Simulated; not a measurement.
Born–Oppenheimer molecular dynamics of C2H5FOSi (10 atoms, charge 0, multiplicity 1). It goes on from the last frame of an earlier run, with new velocities.

Computed with UHF/STO-3G.

```
ensemble             : NVT, Nosé–Hoover chain
time step            : 0.5 fs
steps asked          : 400
set temperature      : 3000 K
thermostat           : time constant 300 fs, chain length 1
temperature schedule : 100 steps to 3000 K, then 300 steps to 6000 K
seed                 : 945744
```

Frames 2.5 fs apart, positions in Å, forces in eV/Å.

Velocities at 105.0 fs (Å/ps):

```
O 3.09 1.93 4.40
C 5.99 3.28 -11.49
C 7.58 11.08 13.19
F -1.79 -7.06 -4.14
Si -3.25 -3.00 -1.31
H -37.33 10.90 10.21
H -55.75 22.27 35.64
H -46.32 -41.87 -55.12
H -49.75 9.54 14.65
H 102.85 14.06 19.11
```

```xyz
10
Properties=species:S:1:pos:R:3:forces:R:3 time_fs=105.0 energy_less_start_eV=1.302 T=1825
O -0.611 2.050 0.856 -0.68 -3.42 0.08
C -0.967 0.698 0.858 2.42 3.20 -0.27
C 0.192 -0.336 0.474 -3.12 7.39 0.01
F 0.355 -1.292 1.350 1.00 -3.38 3.05
Si 0.118 -0.644 -1.277 -2.21 -2.22 -2.48
H -2.005 0.540 0.936 -1.92 -1.09 0.20
H 0.865 0.516 0.488 2.35 -1.03 0.96
H -1.069 -0.118 -1.864 0.06 0.03 0.12
H 1.188 0.023 -1.780 1.79 0.71 -1.25
H 0.114 -2.045 -1.478 0.32 -0.19 -0.41
10
Properties=species:S:1:pos:R:3:forces:R:3 time_fs=107.5 energy_less_start_eV=1.277 T=1858
O -0.604 2.048 0.867 -0.61 -3.07 -0.07
C -0.952 0.714 0.829 -3.49 2.67 0.99
C 0.201 -0.292 0.506 -3.75 4.06 -0.79
F 0.352 -1.315 1.344 0.59 -2.05 2.10
Si 0.107 -0.653 -1.282 -2.58 -0.87 -2.04
H -2.100 0.542 0.962 2.81 -0.36 -0.38
H 0.822 0.557 0.602 3.75 -0.23 0.46
H -1.162 -0.232 -1.984 1.74 -0.75 1.33
H 1.130 0.081 -1.787 1.62 1.09 -1.25
H 0.377 -2.025 -1.443 -0.09 -0.49 -0.35
10
Properties=species:S:1:pos:R:3:forces:R:3 time_fs=110.0 energy_less_start_eV=0.615 T=2497
O -0.600 2.035 0.878 -0.70 -1.62 -0.10
C -0.952 0.743 0.805 -2.35 2.20 1.53
C 0.194 -0.227 0.535 0.14 1.74 0.22
F 0.350 -1.344 1.345 -0.36 0.40 0.26
Si 0.091 -0.665 -1.293 2.46 0.02 -2.19
H -2.055 0.520 0.968 1.82 -0.27 -0.42
H 0.976 0.566 0.741 0.26 -2.13 -0.67
H -1.162 -0.386 -2.031 1.12 -0.53 1.21
H 1.154 0.193 -1.862 -1.33 -0.78 0.22
H 0.632 -2.024 -1.428 -1.04 0.97 -0.06
10
Properties=species:S:1:pos:R:3:forces:R:3 time_fs=112.5 energy_less_start_eV=1.004 T=2131
O -0.599 2.017 0.888 -0.79 1.06 -0.01
C -0.960 0.784 0.789 3.17 1.48 1.24
C 0.187 -0.155 0.564 3.22 -2.77 0.41
F 0.348 -1.371 1.346 -1.29 2.48 -1.04
Si 0.080 -0.676 -1.307 6.58 0.47 -0.10
H -1.928 0.476 0.954 -3.31 -1.12 0.29
H 1.151 0.463 0.841 -2.42 -1.44 -1.45
H -1.105 -0.572 -2.013 -1.32 -0.12 -0.12
H 1.111 0.265 -1.930 -2.13 -1.33 0.70
H 0.826 -1.972 -1.417 -1.70 1.31 0.08
10
Properties=species:S:1:pos:R:3:forces:R:3 time_fs=115.0 energy_less_start_eV=1.294 T=1850
O -0.600 2.003 0.899 -0.82 4.31 0.20
C -0.958 0.830 0.779 0.43 -2.74 2.05
C 0.195 -0.096 0.595 2.19 -7.79 -1.16
F 0.342 -1.392 1.345 -1.91 3.47 -1.45
Si 0.083 -0.687 -1.322 4.70 1.11 1.97
H -1.944 0.381 0.949 -0.31 0.62 -0.32
H 1.202 0.284 0.860 -1.02 1.32 -0.97
H -1.116 -0.768 -1.995 -1.51 -0.18 -0.19
H 0.950 0.267 -1.961 -0.79 0.03 -0.15
H 0.925 -1.850 -1.403 -0.97 -0.15 0.02
10
Properties=species:S:1:pos:R:3:forces:R:3 time_fs=117.5 energy_less_start_eV=2.059 T=1124
O -0.604 2.004 0.910 -0.75 6.17 0.33
C -0.952 0.863 0.780 -1.45 -6.25 2.33
C 0.212 -0.076 0.620 -1.04 -9.70 -2.87
F 0.329 -1.401 1.339 -2.02 3.63 -1.32
Si 0.094 -0.695 -1.332 -1.36 0.59 2.84
H -1.990 0.319 0.927 2.14 2.19 -0.67
H 1.204 0.178 0.824 1.85 2.97 -0.07
H -1.202 -0.972 -1.981 1.09 0.25 1.13
H 0.745 0.276 -2.006 0.80 2.05 -1.53
H 0.972 -1.740 -1.388 0.73 -1.90 -0.17
10
Properties=species:S:1:pos:R:3:forces:R:3 time_fs=120.0 energy_less_start_eV=1.258 T=1892
O -0.612 2.028 0.923 -0.73 4.68 0.24
C -0.952 0.866 0.791 1.75 -4.42 1.62
C 0.227 -0.102 0.631 1.08 -6.49 -3.10
F 0.311 -1.399 1.329 -1.50 3.17 -0.82
Si 0.104 -0.702 -1.337 -1.30 0.78 1.51
H -1.931 0.374 0.869 -0.37 0.81 -0.20
H 1.278 0.233 0.778 -1.28 1.40 -0.16
H -1.232 -1.161 -1.905 2.04 0.78 1.38
H 0.571 0.384 -2.126 -0.08 0.06 -0.11
H 1.052 -1.726 -1.383 0.39 -0.77 -0.36
10
Properties=species:S:1:pos:R:3:forces:R:3 time_fs=122.5 energy_less_start_eV=0.806 T=2340
O -0.622 2.068 0.936 -0.58 1.35 0.06
C -0.942 0.849 0.811 4.99 -0.71 1.08
C 0.246 -0.159 0.627 1.32 -0.79 -3.80
F 0.287 -1.387 1.316 -0.60 1.53 0.25
Si 0.111 -0.707 -1.339 1.53 1.01 0.42
H -1.903 0.473 0.797 -3.23 -0.95 -0.05
H 1.287 0.368 0.725 -2.76 -0.91 0.19
H -1.151 -1.308 -1.752 0.68 0.56 0.60
H 0.398 0.496 -2.251 -0.39 -2.23 1.68
H 1.150 -1.756 -1.400 -0.95 1.14 -0.44
10
Properties=species:S:1:pos:R:3:forces:R:3 time_fs=125.0 energy_less_start_eV=0.637 T=2508
O -0.634 2.115 0.950 -0.19 -1.55 -0.04
C -0.912 0.826 0.836 -0.87 0.04 0.22
C 0.271 -0.221 0.603 -1.76 3.72 -4.81
F 0.262 -1.371 1.305 0.19 -0.98 1.75
Si 0.122 -0.710 -1.339 2.93 1.05 0.86
H -2.015 0.533 0.724 2.00 0.14 0.31
H 1.153 0.458 0.684 -0.01 -1.36 0.70
H -1.034 -1.426 -1.563 -1.47 -0.41 -0.19
H 0.204 0.487 -2.285 0.07 -2.08 1.70
H 1.198 -1.726 -1.442 -0.89 1.43 -0.50
10
Properties=species:S:1:pos:R:3:forces:R:3 time_fs=127.5 energy_less_start_eV=1.007 T=2159
O -0.647 2.155 0.963 0.30 -3.17 -0.04
C -0.884 0.804 0.863 -3.20 1.42 -0.81
C 0.287 -0.266 0.556 -4.31 5.15 -4.34
F 0.237 -1.357 1.299 0.53 -2.51 2.49
Si 0.138 -0.711 -1.338 -0.04 -1.41 2.37
H -2.033 0.594 0.670 3.12 -0.19 0.68
H 1.022 0.477 0.683 3.25 -0.16 0.93
H -0.988 -1.560 -1.381 -0.59 0.13 -0.31
H 0.013 0.366 -2.228 0.25 0.51 -0.25
H 1.202 -1.617 -1.515 0.69 0.22 -0.72
10
Properties=species:S:1:pos:R:3:forces:R:3 time_fs=130.0 energy_less_start_eV=1.162 T=2013
O -0.658 2.184 0.977 0.63 -3.70 0.05
C -0.870 0.789 0.885 1.07 2.88 -0.85
C 0.283 -0.285 0.488 -1.77 6.78 -0.03
F 0.214 -1.351 1.300 0.41 -1.89 1.44
Si 0.154 -0.716 -1.331 -2.59 -4.04 2.69
H -1.893 0.639 0.650 -1.63 -1.30 -0.06
H 1.056 0.468 0.732 1.44 -1.70 -0.11
H -0.974 -1.684 -1.219 1.16 1.24 -0.71
H -0.168 0.272 -2.183 -0.27 2.20 -1.57
H 1.243 -1.493 -1.632 1.55 -0.47 -0.84
10
Properties=species:S:1:pos:R:3:forces:R:3 time_fs=132.5 energy_less_start_eV=1.135 T=2045
O -0.668 2.200 0.990 0.64 -3.79 0.10
C -0.851 0.788 0.903 2.44 3.24 -1.22
C 0.271 -0.271 0.421 1.40 5.52 5.74
F 0.192 -1.350 1.305 0.02 -0.21 -0.59
Si 0.165 -0.728 -1.320 -2.00 -2.73 -1.99
H -1.838 0.611 0.628 -2.81 -1.34 -0.25
H 1.176 0.366 0.772 -0.97 -1.87 -1.40
H -0.899 -1.740 -1.100 1.14 0.88 -1.09
H -0.357 0.286 -2.212 0.61 -0.28 0.58
H 1.361 -1.387 -1.793 -0.48 0.57 0.12
```

Of the whole run (200 fs, mean temperature of the second half 2045 K): The conserved energy stayed within 1.1 meV per atom of its start (net change 0.45 meV per atom), so the integration is sound. The schedule's set-point averaged 5000 K over the second half and the system 2045 K, so it lags behind the ramp. A run of 0.2 ps of so small a system gives no equilibrium averages. Limits of this set-up: minimal basis.

Run time: 8.4 min on 1 thread of Arm Neoverse N1, on a shared host, peak memory 0.09 GiB.
